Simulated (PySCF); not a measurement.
# Finite-field polarisability of Ag⁺ (silver, charge +1)

[Kr] 4d10, closed-shell 1S. All numbers are calculated (PySCF 2.14, scalar relativity through the core potential, in aug-cc-pwCVTZ-PP with ECP28MDF (8s8p7d4f3g, 122 functions)). Frozen: 4s2 4p6. Energy changes in a uniform field (μhartree):

| axis | F (au) | HF | MP2 | CCSD | CCSD(T) |
| --- | --- | --- | --- | --- | --- |
| x | 0.0049 | -101.544 | -110.544 | -107.235 | -109.563 |
| x | 0.0098 | -406.306 | -442.362 | -429.103 | -438.435 |

Problem. Derive α along x at CCSD(T) from the two fields.

Solution. With ΔE = −αF²/2 − γF⁴/24, α = −(16 ΔE(F) − ΔE(2F))/(6F²) = 9.125 bohr³.

Problem. And the mean polarisability at each level?

Solution. HF 8.458, MP2 9.207, CCSD 8.931, CCSD(T) 9.125 bohr³.
